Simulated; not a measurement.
Reaction (atomization): `[CH3][Zn][Te][GeH2][F]` → C• + F• + Ge• + 5 H• + Te• + Zn (atom)

Program: an electronic-structure code. Geometries: PBE0-D4/def2-TZVP. ΔE: electronic, gas phase. CBS: MP2 limit from def2 TZ/QZ plus the TZ coupled-cluster correction, frozen cores. This one scheme is used for every species, atoms too. Functionals use def2-TZVPP. No spin–orbit coupling; open shells (•) take unrestricted orbitals. Spin–orbit coupling would lower the free atoms: a little for C, F; clearly for Ge; strongly for Te. def2 core potentials past Kr. Bonds to Ge, Te, Zn are less sure, by a few kJ/mol each and by 10 to 20 or more in all where they break to atoms, as the def2 sets lack core-valence functions. Scalar relativity is left out up to krypton. One conformer a species, not always the lowest.

```json
{"species": "`[CH3][Zn][Te][GeH2][F]`", "B97M-V energy (Eh)": "-4264.75489"}
{"species": "C•", "B97M-V energy (Eh)": "-37.85881"}
{"species": "F•", "B97M-V energy (Eh)": "-99.73199"}
{"species": "Ge•", "B97M-V energy (Eh)": "-2076.51998"}
{"species": "H•", "B97M-V energy (Eh)": "-0.50030"}
{"species": "Te•", "B97M-V energy (Eh)": "-267.97072"}
{"species": "Zn (atom)", "B97M-V energy (Eh)": "-1779.03958"}
```

Q: Work out ΔE.

A: ΔE = 5 × (-0.50030) + (-37.85881) + (-99.73199) + (-2076.51998) + (-267.97072) + (-1779.03958) − (-4264.75489) = 1.13231 Eh = +2972.9 kJ/mol. CCSD(T)/CBS gives +2997.5 kJ/mol.

Largest T1 diagnostic among the species: 0.017.

From BLYP to BHLYP (50 % exact exchange), in def2-TZVPP and without D4, ΔE moves by −26.6 kJ/mol: exact exchange takes away binding that semilocal exchange gives to molecules. At CCSD(T), def2-SVP lies −206.3 kJ/mol from the extrapolated value and def2-TZVPP −87.6 kJ/mol: correlation converges slowly with the basis, and small sets miss more of it in the bonded molecule than in its fragments. The D4 term adds +41.2 kJ/mol with B3LYP and +21.7 kJ/mol with PBE0; it sums over pairs of atoms, weighted by their polarisabilities, and B3LYP, whose exchange is more repulsive, gets the larger term.

B3LYP here is the variant with VWN-RPA as its local correlation; programs differ in this.

For atomizations the MP2-based limit and the directly extrapolated one differ by several kJ/mol either way, and by 10 to 25 for some Ge, Se and Sn compounds, so smaller differences from it don't rank the levels.

Wall-clock times of runs on species here (10 atoms): PBE0-D4/def2-TZVPP single point, 1.9 s; B97M-V/def2-TZVPP single point, 2.6 s; PBE0-D4/def2-TZVP relaxation, 21 s; PBE0-D4/def2-TZVP vibrational analysis, 82 s. They ran on one NVIDIA H100 GPU, with 2 threads of AMD EPYC 7R13. The hosts and some GPUs were shared with other jobs. The program was a development build.
